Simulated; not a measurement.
Species: the terbium ion Tb4+. Configuration: [Kr] 4d10 4f7 5s1 5p6 5f1 (not the ground configuration).

Method: scalar-relativistic Kohn-Sham, r2SCAN, spin-polarised, spherical densities, finite nucleus; open shells are filled with parallel spins first (spin-orbit coupling, left out, can overturn this in heavy ions); meta-GGA in the generalised Kohn-Sham scheme; Fermi nuclear charge, rms radius 5.06 fm; computed with a radial shooting solver on a logarithmic mesh with Libxc functionals.

Energy parts (eV):
| part | energy |
|---|---|
| total | -318473.85 |
| kinetic | 342753.99 |
| electron-nucleus | -774560.41 |
| Hartree | 120260.14 |
| exchange-correlation | -6927.57 |

Orbitals (lengths in bohr, moments of r in powers of bohr; r(90%) holds 90 % of the orbital's charge):
orbital,occ.,eigenvalue (eV),<r^4>,r(90%)
1s up,1,-51991.68,1.065e-06,0.0389
1s down,1,-51991.55,1.065e-06,0.0389
2s up,1,-8693.317,0.0001683,0.142
2s down,1,-8693.264,0.0001683,0.142
2p up,3,-7728.449,0.0001264,0.132
2p down,3,-7728.364,0.0001264,0.132
3s up,1,-1988.381,0.006454,0.351
3s down,1,-1984.408,0.006420,0.350
3p up,3,-1689.287,0.006796,0.356
3p down,3,-1685.302,0.006752,0.355
3d up,5,-1299.024,0.005428,0.337
3d down,5,-1295.909,0.005376,0.337
4s up,1,-452.2677,0.1571,0.775
4s down,1,-443.2071,0.1571,0.775
4p up,3,-352.9620,0.2050,0.830
4p down,3,-343.9169,0.2051,0.829
4d up,5,-216.0189,0.3148,0.925
4d down,5,-206.8839,0.3184,0.927
4f up,7,-66.4257,1.129,1.25
4f down,0,-57.5747,1.373,1.31
5s up,1,-104.3166,4.277,1.77
5s down,0,-98.5789,4.808,1.83
5p up,3,-77.6504,7.068,2.01
5p down,3,-73.2835,7.925,2.07
5f up,1,-19.0893,249.8,4.96

The highest occupied level is 5f up at -19.089 eV. The configuration is held as typed, so some empty levels lie below it. The density falls to 0.001 e/bohr^3 at r = 4.21 bohr.

Time and hardware: the calculation behind this needed 0.24 s (wall time) on one thread (processor not recorded).
